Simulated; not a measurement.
Problem. Coulomb parameter of the 3d shell of the iron ion Fe+ in the model configuration [Ar] 3d6 4s1, as a second difference U = [E(n + 1) + E(n - 1) - 2 E(n)] / (1)^2 with all orbitals relaxed. "Bare": the charge of the atom changes with n. "Screened": the 4s shell takes up the change at fixed total charge, which measures U(3d,3d) + U(4s,4s) - 2 U(3d,4s). Method: scalar-relativistic Kohn-Sham, PBE, spin-unpolarised, spherical densities, finite nucleus; Fermi nuclear charge, rms radius 3.7377 fm; computed with a radial shooting solver on a logarithmic mesh with Libxc functionals. Estimate both.

Solution. U(bare) = 14.111 eV, U(screened by 4s) = 3.384 eV, against the Slater integral F0(3d,3d) = 22.951 eV with frozen orbitals.

Cost: 5 timed runs behind this took 0.06 to 0.07 s of wall time each (median 0.06 s), on one thread (processor not recorded).
